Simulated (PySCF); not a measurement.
Predicted microwave data (PBE0/pcSseg-1 in PySCF (dipole) on a GFN2-xTB geometry, gas phase) for one isomer of C7H12O2Si:

| Item | Value |
| --- | --- |
| Rotational constants | A = 2275, B = 722.3, C = 602.1 MHz |
| Dipole components | \|μa\| = 2.61 D, \|μb\| = 1.13 D, \|μc\| = 0.68 D |
| Inertial defect | -82.54 u·Å² |
| κ | -0.86 |

Task: Which candidate fits, each taken in the one conformer that was computed?
A. `[CH2:1]=[C:2]1[CH2:3][O:4][C@@H:5]([C:6]([CH3:7])=[O:8])[CH2:9][SiH2:10]1` with O4–C5–C6–C7 22°, C1–C2–C3–O4 134°, C2–C3–O4–C5 69°, C3–O4–C5–C6 163°, O4–C5–C9–Si10 58°
B. `[CH3:1][O:2][SiH2:3][CH2:4][C:5](=[C:6]=[O:7])[CH:8]1[CH2:9][CH2:10]1` with C1–O2–Si3–C4 -61°, O2–Si3–C4–C5 -175°, Si3–C4–C5–C6 -113°, C4–C5–C8–C9 -110°
C. `[CH3:1][CH2:2][CH2:3][C@@H:4]([SiH3:5])[C:6](=[C:7]=[O:8])[CH:9]=[O:10]` with C1–C2–C3–C4 180°, C2–C3–C4–Si5 173°, C3–C4–C6–C7 -27°, C4–C6–C9–O10 0°

Result: A. It is C=C1CO[C@@H](C(C)=O)C[SiH2]1, an asymmetric top, point group C1. The candidates at the same level (rigid rotor, commonest isotopes):

```json
{"SMILES": "CO[SiH2]CC(=C=O)C1CC1", "A (MHz)": "1912", "B (MHz)": "575.3", "C (MHz)": "476.5", "μa (D)": "1.04", "μb (D)": "0.47", "μc (D)": "0.74", "Δ (u·Å²)": "-82.26", "point group": "C1", "rotor": "asymmetric top"}
{"SMILES": "C=C1CO[C@@H](C(C)=O)C[SiH2]1", "A (MHz)": "2275", "B (MHz)": "722.3", "C (MHz)": "602.1", "μa (D)": "2.61", "μb (D)": "1.13", "μc (D)": "0.68", "Δ (u·Å²)": "-82.54", "point group": "C1", "rotor": "asymmetric top"}
{"SMILES": "CCC[C@@H]([SiH3])C(=C=O)C=O", "A (MHz)": "1207", "B (MHz)": "782.1", "C (MHz)": "642.5", "μa (D)": "1.87", "μb (D)": "0.20", "μc (D)": "0.81", "Δ (u·Å²)": "-278.38", "point group": "C1", "rotor": "asymmetric top"}
```

`CO[SiH2]CC(=C=O)C1CC1` has C 21 % too low; `CCC[C@@H]([SiH3])C(=C=O)C=O` has A 47 % too low. No structure here is proved a minimum.

Run times: 3 timed runs behind this (PBE0/pcSseg-1 NMR shielding; inputs of 22 atoms) needed 65 s to 2.1 min of wall time each, on one thread of various Arm Neoverse and Intel Xeon processors. The hosts were shared with other jobs.
